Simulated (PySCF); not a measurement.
**Do core-level shifts follow atomic charges?**

Species: CH₁₂Si₄.
Z-matrix (Å and degrees, PBE0-D3(BJ)/def2-SVP geometry), rows numbered from 1:
```
Si
C   1  1.8813
Si  2  1.8880  1  114.87
Si  3  2.3542  2  111.72  1   -51.68
Si  4  2.3470  3  111.33  2    85.22
H   1  1.4954  2  111.19  3  -171.09
H   1  1.4958  2  110.55  3   -50.32
H   1  1.4956  2  109.56  3    68.92
H   2  1.1036  1  108.30  3  -121.28
H   2  1.1034  1  109.58  3   122.32
H   3  1.4981  2  109.62  1    68.07
H   3  1.4980  2  110.25  1  -173.48
H   4  1.4988  3  110.21  2   -37.67
H   4  1.4987  3  109.11  2  -156.07
H   5  1.4962  4  108.82  3    54.75
H   5  1.4960  4  110.73  3   174.10
H   5  1.4941  4  111.23  3   -64.81
```

Binding energies: delta-SCF UKS SCAN, pcX-2 on the ionised atom, pcseg-1 elsewhere, spin-free X2C (PySCF 2.14.0). Charges: PBE0/pcSseg-1 ground-state density, for the ionised atom.

| atom | environment | Si 1s (eV) | Mulliken (e) | IAO (e) | Hirshfeld (e) | ESP (e) |
| --- | --- | --- | --- | --- | --- | --- |
| Si4 | SiH2 silicon | 1845.73 | -0.058 | +0.113 | +0.137 | +0.064 |
| Si3 | SiH2 silicon | 1846.00 | +0.334 | +0.473 | +0.244 | +0.363 |
| Si5 | SiH3 silicon | 1846.07 | +0.217 | +0.286 | +0.208 | +0.216 |
| Si1 | SiH3 silicon | 1846.43 | +0.454 | +0.590 | +0.306 | +0.430 |

**Question.** How well does each charge scheme correlate with the binding energies over these sites?

**Answer.** Hirshfeld: r = 0.95, slope 3.9 eV per e; Mulliken: r = 0.91, slope 1.2 eV per e; IAO: r = 0.88, slope 1.2 eV per e; ESP: r = 0.86, slope 1.5 eV per e. Hirshfeld charges have the highest r, on only 4 points.

**Question.** The point-charge model writes a binding energy as kq + V + constant, with V the potential of the other atoms' charges at the site. What does it give with the IAO charges?

**Answer.** V = Σ 14.40 eV Å × q/r over all other atoms: -0.21 eV at Si4, -4.71 eV at Si3, -2.37 eV at Si5, -6.20 eV at Si1. Fitting binding energy − V to q gives k = 13.8 eV per e and leaves an rms residual of 0.12 eV, against 0.12 eV for the fit on q alone. The model has no term for differences in relaxation between sites.

Geometry: PBE0-D3(BJ)/def2-SVP, one conformer, isolated molecule.

Time and hardware: of two timed runs behind this (inputs of 17 atoms), the shorter took 61 s of wall time and the longer 3.5 min, on one thread of Intel Xeon at 2.5 GHz. Among them: PBE0/pcSseg-1 NMR shielding, 61 s. The hosts were shared with other jobs, which can slow a run.
